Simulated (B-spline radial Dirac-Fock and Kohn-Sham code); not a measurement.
Method: Dirac-Fock energy differences between relaxed states, corrected for Breit and QED terms. Computed with a radial finite-basis atomic code. Free atoms and ions in their tabulated ground configurations, energies from the vacuum level.

**Question.** Order these levels by binding energy, lowest first.
A. Pa⁵⁺ 5d3/2
B. Te²⁺ 4p3/2
C. Cf⁶⁺ 5d3/2
D. Sn⁴⁺ 4s
E. Br⁴⁺ 3d5/2
F. Ag⁴⁺ 4p1/2

**Answer.** F (131.1 eV), E (133.8 eV), B (149.5 eV), A (162.3 eV), D (198.6 eV), C (234.3 eV).

**Question.** Order these levels by binding energy, lowest first.
A. Br³⁺ 3d5/2
B. Ge³⁺ 3d3/2
C. Er⁵⁺ 5p
D. Fe⁵⁺ 3p3/2
E. Tc³⁺ 4p1/2
F. Ce 4d3/2

**Answer.** B (73.13 eV), E (86.55 eV), C (93.55 eV), A (117.6 eV), F (122.1 eV), D (153.3 eV).
